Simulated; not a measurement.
`COC(=O)C(C)C(=O)OC` + H₂ → `CCC(=O)OC` + `COC=O`  (hydrogenolysis of a C–C bond)

Computed with an electronic-structure code on PBE0-D4/def2-TZVP structures; ΔE is electronic, products minus reactants. CCSD(T)/CBS is the MP2 limit (def2-TZVPP, def2-QZVPP) plus CCSD(T) − MP2 in def2-TZVPP, frozen cores. This one scheme is used for every species. DFT in def2-TZVPP. HSE06 is defined as in plane-wave codes. One conformer a species, not always the lowest.

`COC(=O)C(C)C(=O)OC`:

Z-matrix (Å, degrees):
```
C
O 1 1.424
H 1 1.091 2 110.5
H 1 1.091 2 110.4 3 120.6
H 1 1.088 2 105.8 3 -119.7
C 2 1.337 1 115.4 3 -60.5
C 6 1.514 2 110.9 1 178.7
O 6 1.199 2 124.0 1 0.9
C 7 1.521 6 110.9 2 -75.6
C 7 1.514 6 110.9 2 48.9
H 7 1.093 6 105.4 2 164.8
H 9 1.091 7 110.2 6 -57.7
H 9 1.090 7 110.6 6 63.1
H 9 1.090 7 110.1 6 -177.8
O 10 1.337 7 110.5 6 54.1
O 10 1.199 7 125.5 6 -127.0
C 15 1.424 10 115.4 7 -179.3
H 17 1.088 15 105.8 10 179.4
H 17 1.091 15 110.4 10 59.7
H 17 1.091 15 110.6 10 -60.9
```

H₂:

Cartesian coordinates in Å:
```
H -0.257 -0.163 -0.216
H 0.257 0.163 0.216
```

`CCC(=O)OC`:

Z-matrix (Å, degrees):
```
C
C 1 1.514
H 1 1.091 2 110.5
H 1 1.091 2 111.0 3 120.4
H 1 1.091 2 111.0 3 -120.3
C 2 1.503 1 112.9 3 -179.8
H 2 1.095 1 111.6 3 -58.8
H 2 1.094 1 111.7 3 58.9
O 6 1.341 2 111.0 1 -179.2
O 6 1.201 2 125.7 1 0.8
C 9 1.423 6 115.3 2 -179.9
H 11 1.088 9 105.9 6 179.8
H 11 1.091 9 110.7 6 -60.5
H 11 1.091 9 110.7 6 60.1
```

`COC=O`:

Cartesian coordinates in Å:
```
C -0.249 -0.374 -0.923
O 0.738 -0.292 0.105
C 0.395 0.434 1.165
O -0.646 1.004 1.314
H -0.482 0.620 -1.308
H 0.185 -0.994 -1.703
H -1.164 -0.827 -0.538
H 1.221 0.430 1.890
```

Task: Is it downhill or uphill in electronic energy at CCSD(T)/CBS, and by how much? (Estimate.)

Result: Computed: Downhill: ΔE = -9.2 kcal/mol.

Task: What do these levels give: BLYP-D4, r2SCAN-D4, HSE06-D4, CAM-B3LYP-D4, ωB97X-V, ωB97M-V, PBE, r2SCAN0, RPA@PBE/def2-TZVPP, HF/def2-SVP, HF/def2-TZVPP, SCS-MP2/def2-TZVPP? (An estimate is asked.)

Result: the program gave: BLYP-D4 -9.2, r2SCAN-D4 -8.9, HSE06-D4 -10.0, CAM-B3LYP-D4 -10.2, ωB97X-V -9.2, ωB97M-V -9.2, PBE -12.2, r2SCAN0 -10.7, RPA@PBE/def2-TZVPP -8.8, HF/def2-SVP -14.5, HF/def2-TZVPP -16.0, SCS-MP2/def2-TZVPP -9.5 kcal/mol.

Largest T1 diagnostic among the species: 0.015.

At CCSD(T), def2-SVP lies +1.9 kcal/mol from the extrapolated value and def2-TZVPP +0.2 kcal/mol. The D4 term adds +4.3 kcal/mol with B3LYP and +2.6 kcal/mol with PBE0; it sums over pairs of atoms, weighted by their polarisabilities, and B3LYP, whose exchange is more repulsive, gets the larger term.

B3LYP here is the variant with VWN-RPA as its local correlation; programs differ in this.

Wall times of runs on species here (2 to 20 atoms): CCSD(T)/def2-QZVPP single point, 0.15 s on 2 threads; PBE0-D4/def2-TZVPP single point (4 runs), 0.05 to 6.5 s each on 2 to 4 threads, plus one NVIDIA H100 GPU for one of the runs; wB97X-V/def2-TZVPP single point (4 runs), 0.15 to 17 s each on 2 to 4 threads, plus one NVIDIA H100 GPU for one of the runs; CCSD(T)/def2-SVP single point (4 runs), 0.1 to 28 s each on 2 to 4 threads, plus one NVIDIA H100 GPU for one of the runs; MP2/def2-QZVPP single point (3 runs), 11 to 14 s each on 2 to 4 threads, plus one NVIDIA H100 GPU for 2 of the runs; PBE0-D4/def2-TZVP vibrational analysis (3 runs), 0.15 s to 2.1 min each on 2 threads, plus one NVIDIA H100 GPU for one of the runs. The processor was AMD EPYC 7R13 (where recorded). Some hosts and some GPUs were shared, and the program was a development build.
